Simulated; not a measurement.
All-electron atom: Rn II in [Xe] 4f14 5d9 6s2 6p6 (not the ground configuration).

Calculated with a radial shooting solver on a logarithmic mesh with Libxc functionals: scalar-relativistic Kohn-Sham, PBE, spin-polarised, spherical densities, finite nucleus; open shells are filled with parallel spins first (spin-orbit coupling, left out, can overturn this in heavy ions); Fermi nuclear charge, rms radius 5.6915 fm.

Energy parts (eV):
total: -640703.91
kinetic: 734164.30
electron-nucleus: -1605711.84
Hartree: 242238.68
exchange-correlation: -11395.06

Orbitals (lengths in bohr, moments of r in powers of bohr; r(90%) holds 90 % of the orbital's charge):
orbital  occ.  eigenvalue (eV)  r(90%)      <r>   <1/r>
1s up       1        -98568.61  0.0277  0.01504   109.2
1s down     1        -98568.60  0.0277  0.01504   109.2
2s up       1        -17965.02  0.0985  0.06326   25.70
2s down     1        -17964.87  0.0985  0.06326   25.70
2p up       3        -15242.96  0.0947  0.05800   22.18
2p down     3        -15242.83  0.0947  0.05800   22.18
3s up       1        -4418.764   0.239   0.1632   9.516
3s down     1        -4418.701   0.239   0.1632   9.516
3p up       3        -3648.626   0.248   0.1660   8.506
3p down     3        -3648.557   0.248   0.1660   8.506
3d up       5        -2909.027   0.233   0.1506   7.949
3d down     5        -2908.914   0.233   0.1506   7.949
4s up       1        -1066.001   0.510   0.3567   4.123
4s down     1        -1065.860   0.510   0.3567   4.123
4p up       3        -813.6925   0.552   0.3816   3.680
4p down     3        -813.5622   0.552   0.3816   3.680
4d up       5        -535.9778   0.592   0.3987   3.318
4d down     5        -535.8258   0.591   0.3986   3.318
4f up       7        -233.2882   0.638   0.4069   2.952
4f down     7        -233.1091   0.638   0.4068   2.953
5s up       1        -217.5372    1.09   0.7672   1.795
5s down     1        -216.7852    1.09   0.7666   1.797
5p up       3        -143.5059    1.24   0.8661   1.551
5p down     3        -142.6412    1.24   0.8658   1.553
5d up       5         -61.0098    1.56    1.058   1.241
5d down     4         -60.1411    1.56    1.060   1.240
6s up       1         -33.0339    2.57    1.791  0.7255
6s down     1         -32.7375    2.58    1.799  0.7215
6p up       3         -17.2770    3.30    2.264  0.5642
6p down     3         -17.1529    3.32    2.273  0.5611

The highest occupied level is 6p down at -17.153 eV. Summed over all electrons, <r^2> = 66.44 bohr^2, which gives a Langevin (diamagnetic) susceptibility term of -52.6 x 10^-6 cm^3/mol. The spin density at the nucleus is -0.59 e/bohr^3 (1s -0.22, 2s -2.08, 3s 0.11, 4s 2.23, 5s -10.00, 6s 9.37).

Timing: the calculation behind this took 0.38 s on one thread (processor not recorded).
